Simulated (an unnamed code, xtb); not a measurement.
One start relaxed at several levels (xtb for GFN2-xTB, else the unnamed code in def2-TZVP; the unnamed code runs restricted): C2H7ClSi (intended: SMILES [SiH3]CCCl), all coordinates scaled by 0.85.

```xyz
11

Si     0.0592    -0.8809     0.8864
C      0.2930    -0.1814    -0.5288
C     -0.1396     1.0432    -0.5458
Cl    -1.6560     1.0951    -0.5303
H      0.5286    -2.0387     0.8576
H      0.6352    -0.2206     1.7776
H     -1.1647    -0.9375     1.1334
H     -0.1360    -0.6860    -1.2014
H      1.2206    -0.1833    -0.7027
H      0.2014     1.5262     0.1906
H      0.1583     1.4639    -1.3363
```
Charge 0, spin multiplicity 1.

Bonds are judged by distance (1.2 times the sum of covalent radii, 1.32 for bridging hydrogen, 1.5 where pieces are held stiffly; atoms across a flat four-ring of two O, N, S or halogen bridges, and doubly bridged s-block atoms, are not joined).

| level | first stationary point | lowering from it (kcal/mol) | final structure | point group | C–C bonds (Å) | C–Cl bonds (Å) | C–Si bonds (Å) | lowest mode (cm⁻¹) | rough cost (core-s, shared machine) |
|---|---|---|---|---|---|---|---|---|---|
| GFN2-xTB | minimum | 0.0 | same bonds | C1 | 1.514 | 1.784 | 1.911 | 52 | - |
| PBE | minimum | 0.0 | same bonds | C1 | 1.521 | 1.810 | 1.900 | 74 | 300 |
| PBE0 | minimum | 0.0 | same bonds | C1 | ___ | ___ | ___ | 75 | 500 |

Problem. Estimate the withheld PBE0 entries.

Solution. 
- PBE0, C–C bonds (Å): 1.513
- PBE0, C–Cl bonds (Å): 1.790
- PBE0, C–Si bonds (Å): 1.888

PBE: Another start of this set ends 9.20 kcal/mol lower at this level (C[SiH2]CCl; C1).
PBE0: Another start of this set ends 9.16 kcal/mol lower at this level (C[SiH2]CCl; C1).
